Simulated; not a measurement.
HAT-CN (C18N12), 30 atoms. Hardware: 4 threads of AMD EPYC 7R13 on a shared host and a share (37 GiB) of an NVIDIA H100 80GB HBM3.

Single mean-field runs in def2-SVP, def2-TZVP are fitted with def2-universal-jkfit.

Q: How many basis functions does each of these runs have, and roughly what does it cost? PBE0-D4/def2-TZVP, charge 1 doublet at the geometry of the charge 0 singlet, energy; PBE0-D4/def2-TZVP, charge -1 doublet at the geometry of the charge 0 singlet, energy; BLYP-D4/def2-TZVP, charge -1 doublet at the geometry of the charge 0 singlet, energy, from earlier orbitals; PBE0-D4/def2-TZVP, charge 0 singlet, energy and forces, from earlier orbitals; BLYP-D4/def2-TZVP, charge 0 singlet, energy, from earlier orbitals; HF/STO-3G, charge 0 singlet, energy; r2SCAN-D4/def2-SVP, charge 0 singlet, relaxation, 3 steps; r2SCAN-D4/def2-TZVP, charge 0 singlet, energy and forces, from earlier orbitals; LC-ωPBE/def2-TZVP, charge 0 singlet, energy, from earlier orbitals; PBE-D4/def2-TZVP, charge -1 doublet at the geometry of the charge 0 singlet, energy, from earlier orbitals; PBE0-D4/def2-SVP, charge 0 singlet, energy, from earlier orbitals; B3LYP-D4/6-31G, charge 0 singlet, energy.

A: Other jobs shared the machine, so times can vary by a factor of up to 3. A dash marks memory too small to be measured apart from the calling script's.

| run | functions | fitting or Cholesky vectors | wall time | peak host memory (GiB) |
| --- | --- | --- | --- | --- |
| HF/STO-3G, charge 0 singlet, energy | 150 | 2168 | 1.3 s | – |
| PBE0-D4/def2-SVP, charge 0 singlet, energy, from earlier orbitals | 420 | 2274 | 2.5 s | – |
| B3LYP-D4/6-31G, charge 0 singlet, energy | 270 | 3870 | 2.5 s | – |
| BLYP-D4/def2-TZVP, charge 0 singlet, energy, from earlier orbitals | 930 | 2274 | 3.8 s | – |
| PBE0-D4/def2-TZVP, charge 0 singlet, energy and forces, from earlier orbitals | 930 | 2274 | 4.9 s | 1.5 |
| LC-ωPBE/def2-TZVP, charge 0 singlet, energy, from earlier orbitals | 930 | 2274 | 5 s | – |
| r2SCAN-D4/def2-TZVP, charge 0 singlet, energy and forces, from earlier orbitals | 930 | 2274 | 5.5 s | – |
| r2SCAN-D4/def2-SVP, charge 0 singlet, relaxation, 3 steps | 420 | 2274 | 6.5 s | – |
| PBE-D4/def2-TZVP, charge -1 doublet at the geometry of the charge 0 singlet, energy, from earlier orbitals | 930 | 2274 | 8.6 s | 1.6 |
| BLYP-D4/def2-TZVP, charge -1 doublet at the geometry of the charge 0 singlet, energy, from earlier orbitals | 930 | 2274 | 9.1 s | 1.6 |
| PBE0-D4/def2-TZVP, charge 1 doublet at the geometry of the charge 0 singlet, energy | 930 | 2274 | 17 s | 1.7 |
| PBE0-D4/def2-TZVP, charge -1 doublet at the geometry of the charge 0 singlet, energy | 930 | 2274 | 52 s | 2 |
